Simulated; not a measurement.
Task: Coulomb parameter of the 4f shell of neutral samarium in the model configuration [Xe] 4f4 6s2 6p2, as a second difference U = [E(n + 0.5) + E(n - 0.5) - 2 E(n)] / (0.5)^2 with all orbitals relaxed. "Bare": the charge of the atom changes with n. "Screened": the 6p shell takes up the change at fixed total charge, which measures U(4f,4f) + U(6p,6p) - 2 U(4f,6p). Calculated with a radial shooting solver on a logarithmic mesh with Libxc functionals: scalar-relativistic Kohn-Sham, r2SCAN, spin-unpolarised, spherical densities, finite nucleus; meta-GGA in the generalised Kohn-Sham scheme; Fermi nuclear charge, rms radius 5.0819 fm. Estimate both.

Result: U(bare) = 15.987 eV, U(screened by 6p) = 9.944 eV, against the Slater integral F0(4f,4f) = 29.409 eV with frozen orbitals. The step up makes a negative ion, whose loosely bound charge lowers the bare value.

Time and hardware: 5 timed runs behind this needed 0.13 to 0.29 s of wall time each (median 0.13 s), on one thread (processor not recorded).
